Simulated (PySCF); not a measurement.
Working out the excitation energy of Ba

Ba [Xe] 6s2 (1S) → Ba [Xe] 5d2 (3F). Computed with PySCF 2.14 in def2-TZVPP with the def2 core potential (46 electrons) (6s4p3d1f, 40 functions), with scalar relativity through the core potential. Frozen: nothing. Energies in hartree (1 hartree = 27.21139 eV):

```csv
part,Ba (lower),Ba (upper)
UHF,-25.094895,-25.005444
CCSD correlation,-0.173175,-0.153099
(T),-0.005368,-0.003665
```

Q: What does Hartree-Fock give?

A: (-25.005444) − (-25.094895) = 0.089451 hartree = 2.434 eV.

Q: What do CCSD and CCSD(T) give?

A: The CCSD correlation energies differ by 0.020076 hartree = 0.546 eV and the triples by 0.001703 hartree = 0.046 eV, so CCSD gives 2.980 eV and CCSD(T) 3.026 eV.

Cost: of two of the runs behind this (PySCF), the shorter needed 0.63 s of wall time and the longer 2.4 s, on one thread of Arm Neoverse N1. Shared hosts. Work shared with other runs, such as the integrals, isn't counted.
